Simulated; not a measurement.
Reactions of `[SiH3]N1CSC1`.

Gas-phase electronic energies from the program, PBE0-D4/def2-TZVP geometries. CCSD(T)/CBS is the MP2 limit (def2-TZVPP, def2-QZVPP) plus CCSD(T) − MP2 in def2-TZVPP, frozen cores. This one scheme is used for every species. Functionals use def2-TZVPP. def2 core potentials past Kr. For Ge, Se, Sn outer-core shells are correlated without core-valence functions, which leaves a few kJ/mol of doubt a bond. Scalar relativity is left out up to krypton. One conformer a species, not always the lowest.

| reaction | CCSD/CBS(def2) (kcal/mol) | r2SCAN-D4 (kcal/mol) | CCSD(T)/CBS(def2) (kcal/mol) |
| --- | --- | --- | --- |
| `[SiH3]N1CSC1` + `BN[SiH3]` → `BN([SiH3])[SiH3]` + `C1NCS1` | 1.1 | 1.7 | 0.9 |
| `[SiH3]N1CSC1` + `[OH][GeH]([F])[F]` → `[F][GeH]([F])[O][SiH3]` + `C1NCS1` | -13.3 | -12.1 | -12.7 |
| `[SiH3]N1CSC1` + `CO[Si]O` → `O[Si]O[SiH3]` + `CN1CSC1` | -23.4 | -22.6 | -23.3 |
| `[SiH3]N1CSC1` + `OC(F)F` → `FC(F)O[SiH3]` + `C1NCS1` | -8.8 | -8.4 | -8.5 |
| `[SiH3]N1CSC1` + `CC(=N)O` → `C/C(O)=N\[SiH3]` + `C1NCS1` | 0.3 | -0.8 | 0.1 |
| `[SiH3]N1CSC1` + `[NH2][AlH][SeH]` → `[SiH3][NH][AlH][SeH]` + `C1NCS1` | -2.5 | -2.3 | -2.6 |
| `[SiH3]N1CSC1` + `CO[SiH](C)S` → `C[SiH](S)O[SiH3]` + `CN1CSC1` | -24.9 | -24.3 | -24.8 |
| `[SiH3]N1CSC1` + `BN(C)[SiH2]Cl` → `BN([SiH3])[SiH2]Cl` + `CN1CSC1` | -3.9 | -3.8 | -4.1 |
| `[SiH3]N1CSC1` + `O[SiH2][AlH2]` → `[AlH2][SiH2]O[SiH3]` + `C1NCS1` | -14.5 | -13.8 | -14.0 |
| `[SiH3]N1CSC1` + `C[CH](C)[SnH3]` → `C[CH]([SiH3])[SnH3]` + `CN1CSC1` | 13.2 | 12.2 | 12.6 |

Largest T1 diagnostic: 0.014, for `O[Si]O[SiH3]`.

Wall-clock times of runs on species here (6 to 14 atoms): PBE0-D4/def2-TZVPP single point (23 runs), 1 to 8 s each on 2 to 4 threads, plus one NVIDIA H100 GPU for 2 of the runs; PBE0-D4/def2-TZVP vibrational analysis (14 runs), 32 s to 3.5 min each on 2 to 4 threads. They ran on various AMD EPYC, Arm Neoverse and Intel Xeon processors (where recorded). Some hosts and some GPUs were shared, so the times are rough. The program was a development build.
